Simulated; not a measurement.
Values are calculated unless marked as measured or tabulated.
All-electron atom: Th in [Rn] 6d1 7s2 6f1 (not the ground configuration).

Level of theory: scalar-relativistic Kohn-Sham, PBE, spin-polarised, spherical densities, finite nucleus; open shells are filled with parallel spins first (spin-orbit coupling, left out, can overturn this in heavy ions); Fermi nuclear charge, rms radius 5.7848 fm (a radial shooting solver on a logarithmic mesh with Libxc functionals).

Energy parts (hartree):
total: -26433.2778
kinetic: 30776.8483
electron-nucleus: -66611.9416
Hartree: 9854.8753
exchange-correlation: -453.0598

Orbitals (lengths in bohr, moments of r in powers of bohr):
| orbital | occ. | eigenvalue (hartree) | <r^2> | <r> |
|---|---|---|---|---|
| 1s up | 1 | -4039.328 | 0.0002786 | 0.01410 |
| 1s down | 1 | -4039.328 | 0.0002786 | 0.01410 |
| 2s up | 1 | -749.2994 | 0.004174 | 0.05924 |
| 2s down | 1 | -749.2988 | 0.004174 | 0.05924 |
| 2p up | 3 | -627.5516 | 0.003689 | 0.05487 |
| 2p down | 3 | -627.5511 | 0.003689 | 0.05487 |
| 3s up | 1 | -187.9695 | 0.02673 | 0.1528 |
| 3s down | 1 | -187.9693 | 0.02673 | 0.1528 |
| 3p up | 3 | -153.9540 | 0.02843 | 0.1565 |
| 3p down | 3 | -153.9538 | 0.02843 | 0.1565 |
| 3d up | 5 | -123.3297 | 0.02364 | 0.1422 |
| 3d down | 5 | -123.3292 | 0.02364 | 0.1422 |
| 4s up | 1 | -47.41461 | 0.1242 | 0.3318 |
| 4s down | 1 | -47.41412 | 0.1242 | 0.3318 |
| 4p up | 3 | -36.28577 | 0.1442 | 0.3565 |
| 4p down | 3 | -36.28531 | 0.1442 | 0.3565 |
| 4d up | 5 | -24.70921 | 0.1581 | 0.3707 |
| 4d down | 5 | -24.70865 | 0.1581 | 0.3707 |
| 4f up | 7 | -12.31528 | 0.1610 | 0.3702 |
| 4f down | 7 | -12.31466 | 0.1610 | 0.3702 |
| 5s up | 1 | -10.60338 | 0.5436 | 0.6976 |
| 5s down | 1 | -10.60155 | 0.5437 | 0.6976 |
| 5p up | 3 | -7.21160 | 0.6908 | 0.7848 |
| 5p down | 3 | -7.20993 | 0.6909 | 0.7848 |
| 5d up | 5 | -3.54827 | 0.9791 | 0.9286 |
| 5d down | 5 | -3.54676 | 0.9786 | 0.9284 |
| 6s up | 1 | -1.89087 | 2.623 | 1.534 |
| 6s down | 1 | -1.88283 | 2.607 | 1.529 |
| 6p up | 3 | -1.06186 | 3.903 | 1.865 |
| 6p down | 3 | -1.04717 | 3.872 | 1.858 |
| 6d up | 1 | -0.28969 | 9.269 | 2.841 |
| 6d down | 0 | -0.26944 | 9.451 | 2.863 |
| 6f up | 1 | -0.01710 | 274.4 | 15.82 |
| 7s up | 1 | -0.30836 | 15.30 | 3.703 |
| 7s down | 1 | -0.29206 | 15.70 | 3.748 |

The highest occupied level is 6f up at -0.465 eV. The configuration is held as typed, so some empty levels lie below it. The spin density at the nucleus is -2.305 e/bohr^3 (1s 0.010, 2s -0.325, 3s -0.007, 4s 0.276, 5s -0.060, 6s -9.345, 7s 7.147). Summed over all electrons, <r^2> = 363.7 bohr^2, which gives a Langevin (diamagnetic) susceptibility term of -288 x 10^-6 cm^3/mol. Spin moment in Bohr magnetons: 2. The density falls to 0.001 e/bohr^3 at r = 5.11 bohr. The electron density at the nucleus is 5.728e+06 e/bohr^3 (large components only).

The run behind this needed 0.61 s (wall time) on one thread of Arm Neoverse N1. The host was shared with other jobs.
